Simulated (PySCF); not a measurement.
H₄P₂. Atoms are numbered in the order given.

```xyz
6

P     -1.1119    -0.1310     0.0000
P      1.1119     0.1310     0.0000
H     -1.3143     0.8310     1.0235
H     -1.3143     0.8310    -1.0235
H      1.3143    -0.8310     1.0235
H      1.3143    -0.8310    -1.0235
```
Charge 0, spin multiplicity 1.

Geometry optimised at TPSSh-D3(BJ)/def2-TZVP.

Method: PBE0/def2-TZVPD run with PySCF.

Mulliken values depend strongly on the basis, most of all with diffuse functions as here. ESP charges are fitted to the potential on shells at 1.4 to 2.0 van der Waals radii. Atomic charges (e):

```csv
atom,ESP fit,meta-Löwdin,IAO,Mulliken
P1,-0.24,-0.03,0.02,-0.27
P2,-0.24,-0.03,0.02,-0.27
H3,0.12,0.02,-0.01,0.14
H4,0.12,0.02,-0.01,0.14
H5,0.12,0.02,-0.01,0.14
H6,0.12,0.02,-0.01,0.14
```
